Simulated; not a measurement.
The numbers below are computed, except where a source is named.
Sm II, 61 electrons, occupied as [Xe] 4f6 6s1.

Code: a radial shooting solver on a logarithmic mesh with Libxc functionals. Model: Dirac Kohn-Sham, PBE, spin-unpolarised, spherical densities, point nucleus; open shells fill j = l - 1/2 first.

Energy parts (Ry):
part                       energy
total                 -20868.7108
kinetic                22630.9342
electron-nucleus      -51111.8141
Hartree                 8084.6808
exchange-correlation    -472.5117

Orbitals (lengths in bohr, moments of r in powers of bohr; r(max) is where P^2 peaks; r(90%) holds 90 % of the orbital's charge):
| orbital | occ. | eigenvalue (Ry) | r(max) | <1/r> | r(90%) |
|---|---|---|---|---|---|
| 1s1/2 | 2 | -3427.947 | 0.01449 | 68.84 | 0.0411 |
| 2s1/2 | 2 | -560.2293 | 0.08230 | 16.36 | 0.150 |
| 2p1/2 | 2 | -530.9994 | 0.06237 | 16.33 | 0.133 |
| 2p3/2 | 4 | -486.6887 | 0.06800 | 14.56 | 0.142 |
| 3s1/2 | 2 | -123.0596 | 0.2338 | 5.945 | 0.374 |
| 3p1/2 | 2 | -110.4904 | 0.2209 | 5.859 | 0.367 |
| 3p3/2 | 4 | -101.5180 | 0.2329 | 5.412 | 0.385 |
| 3d3/2 | 4 | -79.73845 | 0.1857 | 5.286 | 0.357 |
| 3d5/2 | 6 | -77.78991 | 0.1891 | 5.174 | 0.362 |
| 4s1/2 | 2 | -24.79364 | 0.5398 | 2.476 | 0.832 |
| 4p1/2 | 2 | -19.97637 | 0.5457 | 2.369 | 0.864 |
| 4p3/2 | 4 | -18.00848 | 0.5713 | 2.219 | 0.906 |
| 4d3/2 | 4 | -10.08720 | 0.5830 | 1.998 | 1.00 |
| 4d5/2 | 6 | -9.73588 | 0.5914 | 1.961 | 1.02 |
| 4f5/2 | 6 | -0.63625 | 0.6118 | 1.364 | 1.77 |
| 4f7/2 | 0 | -0.59671 | 0.6170 | 1.345 | 1.81 |
| 5s1/2 | 2 | -3.62162 | 1.263 | 0.9422 | 2.04 |
| 5p1/2 | 2 | -2.33584 | 1.383 | 0.8256 | 2.34 |
| 5p3/2 | 4 | -2.07676 | 1.459 | 0.7721 | 2.48 |
| 5d3/2 | 0 | -0.53785 | 2.075 | 0.4670 | 4.46 |
| 5d5/2 | 0 | -0.52104 | 2.124 | 0.4550 | 4.57 |
| 6s1/2 | 1 | -0.61802 | 3.437 | 0.3214 | 5.68 |
| 6p1/2 | 0 | -0.40619 | 4.232 | 0.2573 | 7.06 |
| 6p3/2 | 0 | -0.38288 | 4.448 | 0.2455 | 7.36 |

The highest occupied level is 6s1/2 at -8.409 eV. For comparison, the ionisation energy in NIST's Atomic Spectra Database is 11.08 eV (semi-empirical). In exact Kohn-Sham theory the highest level is minus the ionisation energy, but local and semilocal functionals leave it too shallow, through self-interaction and a potential that decays too fast; potentials with the right tail come closer. The density falls to 0.001 e/bohr^3 at r = 4.54 bohr. Summed over all electrons, <r^2> = 58.63 bohr^2, which gives a Langevin (diamagnetic) susceptibility term of -46.4 x 10^-6 cm^3/mol.

Beside tabulated values, note that spin-unpolarised runs miss the spin-polarisation part of the exchange energy of open shells.

Timing: the calculation behind this took 0.16 s (wall time) on one thread (processor not recorded).
